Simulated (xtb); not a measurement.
The aim was a calculation of BI2, doublet, geometry from GFN2-xTB with GFN2-xTB run with xtb.

Here is a job for xtb.
```
$ xtb mol.xyz --gfn 2 --chrg 0 --uhf 1 --json

# file mol.xyz
3

I    -1.86137981   -0.09949148    0.05566904
B    -0.02702252    0.88062837    0.01245938
I     0.25662022    0.75099612    0.00206381
```

Output, abridged:

```
   ID    Z sym.   atoms
    1   53 I      1, 3
    2    5 B      2

           -------------------------------------------------
          |                Calculation Setup                |
           -------------------------------------------------

           -------------------------------------------------
          |                 G F N 2 - x T B                 |
           -------------------------------------------------

          ...................................................
          :                      SETUP                      :
          :.................................................:
          :  # basis functions                  24          :
          :  # atomic orbitals                  22          :
          :  # shells                            8          :
          :  # electrons                        17          :
          :  max. iterations                   250          :
          :  Hamiltonian                  GFN2-xTB          :
          :  restarted?                      false          :
          :  GBSA solvation                  false          :
          :  PC potential                    false          :
          :  electronic temp.          300.0000000     K    :
          :  accuracy                    1.0000000          :
          :  -> integral cutoff          0.2500000E+02      :
          :  -> integral neglect         0.1000000E-07      :
          :  -> SCF convergence          0.1000000E-05 Eh   :
          :  -> wf. convergence          0.1000000E-03 e    :
          :  Broyden damping             0.4000000          :
          :  net charge                          0          :
          :  unpaired electrons                  1          :
          ...................................................

 iter      E             dE          RMSdq      gap      omega  full diag
   1     -8.4509576 -0.845096E+01  0.404E+01    0.01       0.0  T
   2     -8.5851062 -0.134149E+00  0.291E+01    0.03       1.0  T
   3     -8.3437304  0.241376E+00  0.155E+01    0.01       1.0  T
   4     -8.7462888 -0.402558E+00  0.109E+01    0.02       1.0  T
   5     -8.7873972 -0.411084E-01  0.911E+00    0.02       1.0  T
   6     -8.8048759 -0.174787E-01  0.737E+00    0.02       1.0  T
   7     -8.7309927  0.738832E-01  0.227E+01    0.04       1.0  T
   8     -8.7314898 -0.497105E-03  0.238E+01    0.04       1.0  T
   9     -8.7985281 -0.670383E-01  0.111E+01    0.03       1.0  T
[...]
        17                          0.2268057               6.1717
        18                          0.5811648              15.8143
        19                          0.9858556              26.8265
        20                          2.5348144              68.9758
       ...                                ...                  ...
        22                          8.7305182             237.5695
      -------------------------------------------------------------
                  HL-Gap            0.0008288 Eh            0.0226 eV
             Fermi-level           -0.0409997 Eh           -1.1157 eV

     #   Z          covCN         q      C6AA      α(0)
     1  53 I        1.870    -0.193   386.424    33.934
     2   5 B        1.782     0.074    42.121    13.674
     3  53 I        1.873     0.120   363.301    32.903

 Mol. C6AA /au·bohr⁶  :       2039.177033
 Mol. C8AA /au·bohr⁸  :     169494.539488
 Mol. α(0) /au        :         80.511635

Wiberg/Mayer (AO) data.
largest (>0.10) Wiberg bond orders for each atom

 ---------------------------------------------------------------------------
     #   Z sym  total        # sym  WBO       # sym  WBO       # sym  WBO
 ---------------------------------------------------------------------------
     1  53 I    0.418 --     3 I    0.637
     2   5 B    3.652 --     3 I    3.870
     3  53 I    4.507 --     2 B    3.870     1 I    0.637
 ---------------------------------------------------------------------------

Topologies differ in total number of bonds
Writing topology from bond orders to xtbtopo.mol

molecular dipole:
                 x           y           z       tot (Debye)
 q only:        0.734       0.329      -0.018
   full:        5.388       3.009      -0.125      15.689
molecular quadrupole (traceless):
                xx          xy          yy          xz          yz          zz
 q only:       -2.582      -0.078       1.621       0.108       0.011       0.961
  q+dip:      -39.047     -14.877      19.899       1.586       0.465      19.149
   full:      -34.544     -10.793      18.389       1.411       0.359      16.155

           -------------------------------------------------
          | TOTAL ENERGY              443.422521543313 Eh   |
          | GRADIENT NORM            1955.110386478718 Eh/α |
          | HOMO-LUMO GAP               0.022553975964 eV   |
           -------------------------------------------------

normal termination of xtb
```

Question: Diagnose this run.

Answer: Atom 3 was placed far too close to atom 2. The run ends without an error, but with the wrong result: 443.42252 Eh against -8.82423 Eh for the correct input (452.25 Eh). Signs: gap 0.02 eV in place of 1.18 eV; gradient norm 1955.110 Eh/bohr in place of 0.000 Eh/bohr. Mend: move it back to a bonding distance.
```diff
-I     0.25662022    0.75099612    0.00206381
+I      1.86392910     0.01641334    -0.05684445
```
